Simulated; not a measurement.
Sg, 106 electrons, occupied as [Rn] 5f14 6d4 7s1 7p1 (not the ground configuration). Calculated with a radial shooting solver on a logarithmic mesh with Libxc functionals: scalar-relativistic Kohn-Sham, r2SCAN, spin-polarised, spherical densities, finite nucleus; open shells are filled with parallel spins first (spin-orbit coupling, left out, can overturn this in heavy ions); meta-GGA in the generalised Kohn-Sham scheme; Fermi nuclear charge, rms radius 5.97 fm (estimated from 0.836 A^(1/3) + 0.57 fm).

Local quantities along the radius. ELF = 1/(1 + alpha^2) is the electron localisation function; alpha = (tau - tau_W)/tau_unif compares the Pauli kinetic energy density with that of the uniform gas (summed over spins). tau is taken from the large components.

r (bohr),ELF,alpha
0.0004731,1.000,0.01208
0.0005596,1.000,0.01313
0.0006567,1.000,0.01433
0.0007769,1.000,0.01584
0.0009117,1.000,0.01759
0.001078,1.000,0.01985
0.001266,0.999,0.02253
0.001497,0.999,0.02611
0.001757,0.999,0.03052
0.002078,0.999,0.03662
0.002439,0.998,0.04446
0.002885,0.997,0.05584
0.003386,0.995,0.07122
0.004005,0.991,0.09485
0.0047,0.984,0.1287
0.00556,0.967,0.1839
0.006524,0.933,0.2671
0.007718,0.858,0.4064
0.009057,0.728,0.6116
0.01071,0.546,0.9123
0.01257,0.401,1.223
0.01487,0.336,1.407
0.01759,0.370,1.305
0.02065,0.484,1.033
0.02442,0.631,0.7645
0.02866,0.727,0.6135
0.0339,0.750,0.5769
0.03979,0.689,0.6712
0.04707,0.530,0.9409
0.05523,0.379,1.280
0.06534,0.362,1.327
0.07667,0.496,1.007
0.0907,0.657,0.7232
0.1064,0.695,0.6622
0.1259,0.575,0.8603
0.1478,0.375,1.292
0.1748,0.354,1.352
0.2051,0.546,0.9122
0.2426,0.698,0.6580
0.2847,0.678,0.6898
0.3368,0.469,1.064
0.3953,0.288,1.570
0.4676,0.413,1.191
0.5531,0.622,0.7799
0.6491,0.634,0.7602
0.7678,0.541,0.9220
0.901,0.466,1.070
1.066,0.471,1.060
1.251,0.511,0.9779
1.48,0.511,0.9788
1.736,0.457,1.089
2.054,0.411,1.197
2.41,0.423,1.167
2.851,0.460,1.083
3.346,0.463,1.077
3.958,0.411,1.198
4.645,0.325,1.440
5.495,0.226,1.853
6.448,0.138,2.499
7.628,0.072,3.585
8.951,0.030,5.685
10.59,0.008,11.21
12.43,0.001,26.60
14.7,0.000,83.94

On this mesh the ELF has minima near r = 0.015, 0.065, 0.17, 0.40, 2.1 bohr, which separate the shells, and maxima near 0.034 (0.75), 0.11 (0.70), 0.24 (0.70), 0.65 (0.63), 1.3 (0.51), 3.3 (0.46).

The calculation behind this took 0.33 s of wall time on one thread of AMD EPYC 7R43. The host was shared, so the time is rough.
